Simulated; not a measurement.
Task: Neutral darmstadtium, 110 electrons, occupied as [Rn] 5f14 6d9 7s1 (a chosen configuration; the ground configuration is not known). Method: Dirac Kohn-Sham, PBE, spin-unpolarised, spherical densities, finite nucleus; open shells fill j = l - 1/2 first; Fermi nuclear charge, rms radius 6.05 fm (estimated from 0.836 A^(1/3) + 0.57 fm); computed with a radial shooting solver on a logarithmic mesh with Libxc functionals.

Spin-orbit splittings of the eigenvalues, e(l+1/2) - e(l-1/2), with zeta = 2 splitting/(2l+1) and mean radii in bohr:

shell  occ.  splitting (eV)  zeta (eV)  <r> j=l-1/2  <r> j=l+1/2
2p        6            9784       6523      0.03253      0.04556
3p        6            2355       1570       0.1021       0.1253
3d       10           411.8      164.7       0.1069       0.1133
4p        6           665.7      443.8       0.2324       0.2750
4d       10           109.6      43.86       0.2666       0.2781
4f       14           32.00      9.143       0.2577       0.2630
5p        6           187.3      124.9       0.4791       0.5640
5d       10           26.81      10.72       0.5996       0.6257
5f       14               ?          ?       0.7449       0.7636
6p        6           36.45      24.30        1.052        1.299
6d        9           2.396     0.9584        1.841        2.036

Estimate the 5f splitting.

Result: 5.355 eV (zeta = 1.530 eV).

Run time: the calculation behind this needed 0.19 s of wall time on one thread of AMD EPYC 7R43. The host was shared with other jobs.
